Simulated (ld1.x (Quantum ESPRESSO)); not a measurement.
Te: excitation energies, all-electron against TM

```
Element                 : Te
Generator               : ld1.x (Quantum ESPRESSO) 7.5
Type                    : norm-conserving Troullier–Martins (Kleinman–Bylander form)
Functional              : LDA (PZ)
Relativity              : fully relativistic
Frozen core             : [Ar] 3d10 4s2
Valence charge          : 22
Reference configuration : 4p6 4d10 5s1 5p5
Partial waves           : 5s (bound): rc 1.80 bohr; 4p (bound): rc 1.10 bohr; 4d (bound): rc 1.35 bohr
Local potential         : all-electron potential smoothed inside 1.15 bohr (lloc = -1)
Core correction         : Bessel-smoothed model core inside 0.60 bohr
```

Open shells are filled in proportion to 2j + 1 (rel_dist='average').

Occupied shells without a wave of their own: 5p. They enter only through the test configuration that unscreens the potential, and ld1.x also counts them in the model core charge.

Energies are relative to the spin-unpolarised reference configuration 4p6 4d10 5s1 5p5; without spin polarisation the order of configurations can differ from experiment.

ld1.x takes every shell without a wave as core, so the model core holds the 5p electrons as well and exchange and correlation see them twice. This cancels in the reference configuration, but the file is broken for other ones, and its errors say nothing about a proper core correction.

| valence configuration | charge | ΔE all-electron (eV) | error AE − PS (meV) |
| --- | --- | --- | --- |
| 4p6 4d10 5s2 5p4 | 0 | -9.316 | +19 |
| 4p6 4d10 5s2 5p3 | +1 | 0.622 | -69 |
| 4p6 4d10 5s2 5p2 | +2 | 18.821 | -353 |
| 4p6 4d10 5s2 5p0 | +4 | 83.026 | -1673 |
| 4p6 4d10 5s1 5p4 | +1 | 10.515 | -52 |
| 4p6 4d9 5s2 5p5 | 0 | 28.774 | -172 |
| 4p6 4d10 5s2 5p3.5 | +0.5 | -5.320 | -2.0 |

Levels in the configuration 4p6 4d10 5s2 5p0:

| level | all-electron (eV) | pseudo (eV) |
| --- | --- | --- |
| 4p j=1/2 | -164.288 | -164.830 |
| 4p j=3/2 | -154.450 | -154.955 |
| 4d j=3/2 | -85.602 | -86.019 |
| 4d j=5/2 | -84.099 | -84.510 |
| 5s j=1/2 | -53.758 | -54.492 |

Note: ghost state, extra bound levels that the all-electron valence spectrum of the same l lacks: s at -226.4 eV. A true bound ghost makes a file unfit for plane-wave use.

The run behind this took 1.7 s of wall time on one thread (processor not recorded).
